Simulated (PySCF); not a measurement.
**Peak assignment**

Numbering as in the mapped SMILES `[CH3:1][C:2](=[O:3])[c:4]1[cH:5][cH:6][o:7][cH:8]1`; H(Xn) means a hydrogen on atom n.

Relativity neglected, averaged over atoms made equivalent by symmetry, fast rotation or ring inversion, one computed conformer, no solvent. PBE0-D3(BJ)/def2-TZVP geometry; σ from GIAO-B97-2/pcSseg-2; PySCF 2.14.

δ = σ(ref) − σ, references computed at the same level: ¹³C (σref 185.38) and ¹H (σref 31.64) against TMS.

**Question.** Assign these signals to the numbered atoms. ¹³C{¹H} NMR (computed): δ 198.8 (C), 154.6 (CH), 149.0 (CH), 134.0 (C), 116.2 (CH), 30.5 (CH3).

**Answer.** 
| δ (ppm) | atoms | environment | reason |
| --- | --- | --- | --- |
| 198.8 | C2 | ketone carbonyl carbon | the double bond to the heteroatom, with no lone-pair donor beside it, deshields it most |
| 154.6 | C8 | aromatic CH next to the ring oxygen | – |
| 149.0 | C6 | aromatic CH next to the ring oxygen | – |
| 134.0 | C4 | substituted aromatic carbon | – |
| 116.2 | C5 | aromatic CH | – |
| 30.5 | C1 | methyl carbon α to a carbonyl | the adjacent C=O deshields it moderately |

**Question.** Assign these signals to the numbered atoms. ¹H NMR (500 MHz, computed): δ 8.26 (m, 1H), 7.51 (m, 1H), 6.87 (m, 1H), 2.41 (s, 3H).

**Answer.** 
```tsv
δ (ppm)	atoms	environment	reason
8.26	H(C8)	hydrogen on an aromatic CH next to the ring oxygen	ring current plus the deshielding of an ortho carbonyl group
7.51	H(C6)	hydrogen on an aromatic CH next to the ring oxygen	–
6.87	H(C5)	hydrogen on an aromatic CH	ring-current deshielding
2.41	H(C1)	hydrogen on a methyl carbon α to a carbonyl	α to C=O
```

Shifts are as computed. Against solution values, carbons near 30 ppm lie about +3 ppm off and those near 130 ppm about +7 ppm. Of 1211 compounds with measured shifts, 218 miss one by over three times the rms of a fit or turn the order of signals round; such compounds aren't used in these exercises. Multiplicities follow the n + 1 count of equivalent neighbours, as no J values were calculated; m marks all less simple cases, F and P coupling included.

The B97-2/pcSseg-2 NMR shielding run behind this (14 atoms in its input) needed 83 s of wall time on one thread of Arm Neoverse V1, with a peak memory of 1.6 GiB. The host was shared, so the time is rough.
